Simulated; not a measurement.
Isolated molecules relaxed with PBE0-D4/def2-TZVP; ΔE leaves out vibrations. CBS: MP2 limit from def2 TZ/QZ plus the TZ coupled-cluster correction, frozen cores. DFT in def2-TZVPP. Elements past krypton have def2 core potentials. For Se, Te outer-core shells are correlated without core-valence functions, which leaves a few kJ/mol of doubt a bond. Scalar relativity is left out up to krypton. Each species was taken in one conformer, which may not be the lowest.

Reaction (formal exchange of groups at a Te–C bond): `CNC[TeH]` + `C=[Se]` → `[Se]=C[TeH]` + `CNC`

`CNC[TeH]`:

Z-matrix (Å, degrees):
```
C
N 1 1.449
H 1 1.091 2 109.5
H 1 1.102 2 113.9 3 -121.6
H 1 1.093 2 109.4 3 117.8
C 2 1.435 1 112.9 3 177.8
H 2 1.012 1 111.0 3 53.6
Te 6 2.159 2 109.0 1 175.3
H 6 1.099 2 115.7 1 -64.6
H 6 1.091 2 109.3 1 58.0
H 8 1.658 6 93.8 2 135.4
```

`C=[Se]`:

```xyz
4

C    -0.109    0.011   -0.100
Se    1.171   -0.114    1.072
H    -1.016   -0.584   -0.023
H    -0.045    0.687   -0.949
```

`[Se]=C[TeH]`:

Z-matrix (Å, degrees):
```
C
Se 1 1.756
Te 1 2.061 2 124.9
H 1 1.088 2 121.3 3 180.0
H 3 1.663 1 94.5 2 180.0
```

`CNC`:

Z-matrix (Å, degrees):
```
C
N 1 1.445
H 1 1.094 2 109.4
H 1 1.092 2 110.0 3 117.9
H 1 1.104 2 114.0 3 -120.2
C 2 1.445 1 112.8 3 65.3
H 2 1.011 1 109.8 3 -171.9
H 6 1.104 2 114.0 1 54.9
H 6 1.094 2 109.4 1 -65.3
H 6 1.092 2 110.0 1 176.8
```

| level | ΔE (kJ/mol) |
| --- | --- |
| PBE-QIDH | -34.7 |
| HF/CBS(def2) | -21.4 |

What does CCSD(T)/CBS give? (Estimate.)

Computed: -27.8 kJ/mol. The listed levels differ from it by -6.9, 6.4 kJ/mol.

Largest T1 diagnostic among the species: 0.015.

Leaving LDA and LC-ωPBE aside and taking each functional with its dispersion term where it has one, the values, not all of them listed here, spread over 19.2 kJ/mol, from r2SCAN-D4 to ωB97M-V. At CCSD(T), def2-SVP lies +3.1 kJ/mol from the extrapolated value and def2-TZVPP +1.3 kJ/mol. From r2SCAN to r2SCAN0 (25 % exact exchange), in def2-TZVPP and without D4, ΔE moves by +7.0 kJ/mol.

CCSD(T)/CBS has its own doubt, a few kJ/mol and more with outer-core shells, so smaller differences from it don't rank the levels.

Wall-clock times of runs on species here (4 to 11 atoms): PBE0-D4/def2-TZVPP single point (4 runs), 0.55 to 2.8 s each; CCSD(T)/def2-SVP single point (4 runs), 0.55 to 7 s each; r2SCAN-D4/def2-TZVPP single point (4 runs), 1.2 to 4.9 s each; wB97M-V/def2-TZVPP single point (4 runs), 2 to 12 s each; PBE0-D4/def2-TZVP relaxation (4 runs), 2.4 to 39 s each; PBE0-D4/def2-TZVP vibrational analysis (4 runs), 11 s to 2.3 min each. They ran on 2 to 4 threads of Arm Neoverse V1 or Arm Neoverse V2 (where recorded). Some hosts were shared with other jobs. The program was a development build.
